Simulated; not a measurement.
Values are calculated unless marked as measured or tabulated.
Exchange energies: the exact (Fock) value of the Kohn-Sham orbitals and density-functional approximations, as 100 (|E| - |E exact|)/|E exact|, negative where the magnitude is too small. Species: Yb2+ [Xe] 4f14; Br2+ [Ar] 3d10 4s2 4p3. Level of theory: non-relativistic Kohn-Sham, exchange-only B88, spin-polarised, spherical densities, point nucleus (a radial shooting solver on a logarithmic mesh with Libxc functionals). Every spin shell is full or empty, so the densities are truly spherical. Functionals are evaluated on that one density, not self-consistently.

functional           Yb2+      Br2+
exact (hartree)  -275.542  -88.9732
LDA                 -3.80     -5.56
PBE                 -0.09     -0.36
WC                  -0.40     -0.94
AM05                -3.58     -5.10
EV93                -0.20     +0.09
SCAN                +0.29     +0.28
r2SCAN              +0.05     +0.01
Tao-Mo              -0.58     -0.61
MVS                 +0.25     +0.07

Time and hardware: of two timed runs behind this, the shorter needed 0.2 s of wall time and the longer 0.33 s, on one thread (processor not recorded).
